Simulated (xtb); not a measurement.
xtb input (GFN-FF):

```bash
xtb mol.xyz --gfnff --opt tight --chrg 0 --uhf 1
```
mol.xyz:
```
2

N     -0.00000000    -0.00000000    -0.61062679
O      0.00000000     0.00000000     0.53429844
```

Output:

```
           -------------------------------------------------
          |                Calculation Setup                |
           -------------------------------------------------

          ==================== Thresholds ====================
          CN  :   150.00000
          rep :   500.00000
          disp:  2500.00000
          HB1 :   250.00000
          HB2 :   450.00000

          Pauling EN used:
          Z : 7  EN :  3.04
          Z : 8  EN :  3.44
          electric field strengths (au): 0.000

           -------------------------------------------------
          |           Force Field Initialization            |
           -------------------------------------------------

          distances ...
          ----------------------------------------
          generating topology and atomic info file ...
          pair mat ...
          computing topology distances matrix with Floyd-Warshall algo ...
          making topology EEQ charges ...
          #fragments for EEQ constrain: 1
          ----------------------------------------
          generating topology and atomic info file ...
          pair mat ...
          computing topology distances matrix with Floyd-Warshall algo ...
          making topology EEQ charges ...
          #fragments for EEQ constrain: 1
          rings ...
          # BATM   0
          # H in HB   0
          doing iterative Hueckel for 1 subsystem(s) ...

  atom   neighbors  erfCN metchar sp-hybrid imet pi  qest     coordinates
    1  N       1    0.98   0.00         1    0    1   0.112   -0.000000   -0.000000   -1.153917
    2  O       1    0.98   0.00         1    0    1  -0.112    0.000000    0.000000    1.009678

          #atoms :   2
          #bonds :   1
          #angl  :   0
          #tors  :   0
          #nmol  :   1
          #optfrag :   1
           -------------------------------------------------
          |                   G F N - F F                   |
          |          A general generic force-field          |
          |                  Version 1.0.3                  |
           -------------------------------------------------
          Number of HB bonds (bound hydrogen)     0
          Number of HB bonds (unbound hydrogen)   0
          Number of XB bonds                      0

 E+G (total)                   0 d,  0 h,  0 min,  0.000 sec
 distance/D3 list               ...        0 min,  0.000 sec (  1.555%)
 non bonded repulsion           ...        0 min,  0.000 sec ( 12.459%)
[...]

........................................................................
.............................. CYCLE    5 ..............................
........................................................................
     iter. time                 ...        0 min,  0.000 sec
 * total energy  :    -0.3951567 Eh     change       -0.1478135E-06 Eh
   gradient norm :     0.0000015 Eh/α   predicted    -0.9834349E-07 ( -33.47%)
   displ. norm   :     0.0000006 α      lambda        0.7079668E-09
   maximum displ.:     0.0000006 α      in ANC's #1, #1, #1, ...

   *** GEOMETRY OPTIMIZATION CONVERGED AFTER 5 ITERATIONS ***

------------------------------------------------------------------------
 total energy gain   :        -0.0028366 Eh       -1.7800 kcal/mol
 total RMSD          :         0.0351732 a0        0.0186 Å
 total power (kW/mol):        -1.4895156 (step)********** (real)
------------------------------------------------------------------------

 ANCopt (total)                0 d,  0 h,  0 min,  0.001 sec
 optimizer setup                ...        0 min,  0.000 sec ( 11.230%)
 model hessian                  ...        0 min,  0.000 sec (  3.767%)
 ANC generation                 ...        0 min,  0.000 sec (  8.759%)
 coordinate transformation      ...        0 min,  0.000 sec (  2.819%)
 single point calculation       ...        0 min,  0.000 sec ( 11.314%)
 optimization log               ...        0 min,  0.000 sec ( 21.749%)
 hessian update                 ...        0 min,  0.000 sec (  2.253%)
 rational function              ...        0 min,  0.000 sec ( 17.891%)

================
 final structure:
================
2
 xtb: 6.7.1 (edcfbbe)
N            0.00000000000000        0.00000000000000       -0.59201391061369
O            0.00000000000000        0.00000000000000        0.51568556061369
Note: The following floating-point exceptions are signalling: IEEE_DIVIDE_BY_ZERO IEEE_UNDERFLOW_FLAG IEEE_DENORMAL
normal termination of xtb

 Bond Distances (Angstroems)
 ---------------------------
N1-O2=1.1077         O2-N1=1.1077
 O  N  Rav=1.1077 sigma=0.0000  Rmin=1.1077  Rmax=1.1077     1

 selected bond angles (degree)
 --------------------

 selected dihedral angles (degree)
 ---------------------------------

           -------------------------------------------------
          |                Final Singlepoint                |
           -------------------------------------------------
         :::::::::::::::::::::::::::::::::::::::::::::::::::::
         ::                     SUMMARY                     ::
         :::::::::::::::::::::::::::::::::::::::::::::::::::::
         :: total energy              -0.395156711294 Eh    ::
         :: gradient norm              0.000001479973 Eh/a0 ::
         ::.................................................::
         :: bond energy               -0.418497788536 Eh    ::
         :: angle energy               0.000000000000 Eh    ::
         :: torsion energy             0.000000000000 Eh    ::
         :: repulsion energy           0.030562009902 Eh    ::
         :: electrostat energy        -0.007051194013 Eh    ::
         :: dispersion energy         -0.000169738648 Eh    ::
         :: HB energy                  0.000000000000 Eh    ::
         :: XB energy                  0.000000000000 Eh    ::
         :: bonded atm energy          0.000000000000 Eh    ::
         :: external energy            0.000000000000 Eh    ::
         :: add. restraining           0.000000000000 Eh    ::
         :: total charge               0.000000000000 e     ::
         :::::::::::::::::::::::::::::::::::::::::::::::::::::

           -------------------------------------------------
          |                Property Printout                |
           -------------------------------------------------

molecular dipole:
                 x           y           z       tot (Debye)
 q only:        0.000       0.000      -0.336       0.854
           -------------------------------------------------
          |                Geometry Summary                 |
           -------------------------------------------------

      molecular mass/u    :       30.0061081
   center of mass at/Å    :        0.0000000       0.0000000      -0.0013831
  moments of inertia/u·Å² :        0.0000000E+00   0.9163768E+01   0.9163768E+01
rotational constants/cm⁻¹ :             Infinity   0.1839596E+01   0.1839596E+01

 * 1 selected distances

     #   Z          #   Z                                           value/Å
     0   0          0   0                                         0.0000000 (max)

 * 0 distinct bonds (by element types)

   Z      Z             #   av. dist./Å        max./Å        min./Å

optimized geometry written to: xtbopt.xyz

           -------------------------------------------------
          | TOTAL ENERGY               -0.395156711294 Eh   |
          | GRADIENT NORM               0.000001479973 Eh/α |
           -------------------------------------------------
########################################################################
[WARNING] Runtime exception occurred
-1- gfnff_setup: Could not read topology file.
########################################################################

------------------------------------------------------------------------
------------------------------------------------------------------------
 total:
 SCF:
 ANC optimizer:
```
